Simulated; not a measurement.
Gas-phase electronic energies from the program, PBE0-D4/def2-TZVP geometries. CCSD(T)/CBS adds triple-zeta CCSD(T) − MP2 to the extrapolated MP2 energy (def2 sets, frozen cores). This one scheme is used for every species. DFT in def2-TZVPP. B3LYP here is the variant with VWN-RPA as its local correlation; programs differ in this. For Ge outer-core shells are correlated without core-valence functions, which leaves a few kJ/mol of doubt a bond. Scalar relativity is left out up to krypton. One conformer a species, not always the lowest.

`N[CH2][GeH]([F])[SH]` + H₂O → `N[CH2][GeH]([OH])[F]` + H₂S  (formal hydrolysis of a Ge–S bond)

`N[CH2][GeH]([F])[SH]`:

Cartesian coordinates in Å:
```
N -1.246 0.663 -0.934
C -0.094 1.083 -0.159
Ge 0.932 -0.486 0.403
F 2.268 -0.652 -0.708
S -0.374 -2.258 0.226
H -1.935 0.205 -0.352
H -1.695 1.450 -1.383
H 0.586 1.651 -0.799
H -0.311 1.705 0.722
H 1.596 -0.434 1.789
H 0.274 -2.928 1.194
```

H₂O:

Cartesian coordinates in Å:
```
O 0.043 -0.140 -0.361
H -0.753 -0.143 0.176
H 0.710 0.283 0.185
```

`N[CH2][GeH]([OH])[F]`:

Z-matrix (Å, degrees):
```
C
Ge 1 1.946
N 1 1.455 2 109.9
H 1 1.093 2 105.1 3 -117.4
H 1 1.099 2 108.8 3 128.1
F 2 1.744 1 109.7 3 92.6
O 2 1.768 1 106.9 3 -152.8
H 2 1.539 1 116.9 3 -26.3
H 3 1.012 1 111.4 2 71.6
H 3 1.012 1 111.0 2 -169.2
H 7 0.960 2 113.5 1 -170.4
```

H₂S:

```xyz
3

S    -0.411    0.091   -0.455
H     0.819   -0.443   -0.406
H    -0.408    0.352    0.861
```

(1) Is it downhill or uphill in electronic energy at CCSD(T)/CBS, and by how much? (Best estimate.)

(2) What do these levels give: PBE-D4, B3LYP-D4, MP2/def2-TZVPP, HF/def2-QZVPP, MP2/def2-QZVPP, SCS-MP2/def2-QZVPP? (Best estimate.)

Largest T1 diagnostic among the species: 0.011.

Results:

(1) The calculation gave: Uphill: ΔE = +3.2 kcal/mol.

(2) The program gave: PBE-D4 4.6, B3LYP-D4 2.7, MP2/def2-TZVPP 2.7, HF/def2-QZVPP -1.6, MP2/def2-QZVPP 3.5, SCS-MP2/def2-QZVPP 1.8 kcal/mol.

In def2-TZVPP, CCSD(T) changes the Hartree–Fock value by +3.2 kcal/mol (the triples alone add +0.6 kcal/mol) and MP2 changes it by +4.2 kcal/mol. The D4 term adds +1.7 kcal/mol with B3LYP and +0.9 kcal/mol with PBE0; it sums over pairs of atoms, weighted by their polarisabilities, and B3LYP, whose exchange is more repulsive, gets the larger term.

Wall-clock times of runs on species here (3 to 11 atoms): PBE-D4/def2-TZVPP single point (4 runs), 0.2 to 4.2 s each on 2 to 4 threads; PBE0-D4/def2-TZVPP single point (4 runs), 0.2 to 6 s each on 2 to 4 threads; CCSD(T)/def2-QZVPP single point (2 runs), 1.4 to 8 s each on 2 threads; PBE0-D4/def2-TZVP relaxation (4 runs), 0.6 to 45 s each on 2 to 4 threads, plus one NVIDIA H100 GPU for one of the runs. They ran on AMD EPYC 7R13 or Arm Neoverse V1 (where recorded). Some hosts and some GPUs were shared with other jobs. The program was a development build.
